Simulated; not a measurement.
All-electron atom: Sc II in [Ne] 3s2 3p5.75 3d1 4s1 4d0.25 (fractional occupations, a model configuration).

Method: scalar-relativistic Kohn-Sham, LDA (Slater exchange, Perdew-Wang correlation), spin-polarised, spherical densities, point nucleus; open shells are filled with parallel spins first; computed with a radial shooting solver on a logarithmic mesh with Libxc functionals.

Energy parts (hartree):
| part | energy |
|---|---|
| total | -761.73020 |
| kinetic | 767.08873 |
| electron-nucleus | -1804.51537 |
| Hartree | 312.54130 |
| exchange-correlation | -36.84485 |

Orbitals (lengths in bohr, moments of r in powers of bohr; r(max) is where P^2 peaks):
orbital  occ.  eigenvalue (hartree)   r(max)
1s up       1             -161.5396  0.04791
1s down     1             -161.5348  0.04791
2s up       1             -17.75900   0.2843
2s down     1             -17.74391   0.2842
2p up       3             -14.63894   0.2322
2p down     3             -14.62530   0.2322
3s up       1              -2.38370   0.9247
3s down     1              -2.33675   0.9248
3p up       3              -1.60284   0.9633
3p down  2.75              -1.55581   0.9636
3d up       1              -0.47027    1.064
3d down     0              -0.42076    1.063
4s up       1              -0.41897    2.808
4s down     0              -0.36663    2.833
4p up       0              -0.28098    3.361
4p down     0              -0.23683    3.486
4d up    0.25              -0.12107    5.562
4d down     0              -0.10245    6.282
5s up       0              -0.13776    7.003
5s down     0              -0.12403    7.426

The highest occupied level is 4d up at -3.294 eV. The configuration is held as typed, so some empty levels lie below it. The density falls to 0.001 e/bohr^3 at r = 4.29 bohr.

The calculation behind this took 0.16 s on one thread of Arm Neoverse V2. The host was shared, so the time is rough.
